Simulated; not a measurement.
Values are calculated unless marked as measured or tabulated.
Kinetic energies: the exact non-interacting value of the Kohn-Sham orbitals and orbital-free approximations, as 100 (|E| - |E exact|)/|E exact|, negative where the magnitude is too small. Species: Kr [Kr]; Cr+ [Ar] 3d5; Re [Xe] 4f14 5d5 6s2; Am [Rn] 5f7 7s2. Level of theory: non-relativistic Kohn-Sham, PBE, spin-polarised, spherical densities, point nucleus (a radial shooting solver on a logarithmic mesh with Libxc functionals). Every spin shell is full or empty, so the densities are truly spherical. Functionals are evaluated on that one density, not self-consistently.

| functional | Kr | Cr+ | Re | Am |
|---|---|---|---|---|
| exact (hartree) | 2751.84 | 1043.10 | 15784.2 | 27694.9 |
| Thomas-Fermi | -5.87 | -6.70 | -4.75 | -4.35 |
| von Weizsacker | -53.66 | -46.57 | -63.79 | -66.59 |
| TF + vW/9 | -0.72 | -0.77 | -0.72 | -0.64 |
| TF + vW/5 | +3.40 | +3.98 | +2.49 | +2.33 |
| Perdew 92 | -0.71 | -0.76 | -0.72 | -0.63 |
| Thakkar | -0.48 | -0.38 | -0.79 | -0.81 |
| PG1 | +17.20 | +20.65 | +12.70 | +11.62 |
| Ernzerhof | -0.38 | -0.30 | -0.51 | -0.45 |

Time and hardware: 4 timed runs behind this took 0.42 to 0.79 s of wall time each, on one thread (processor not recorded).
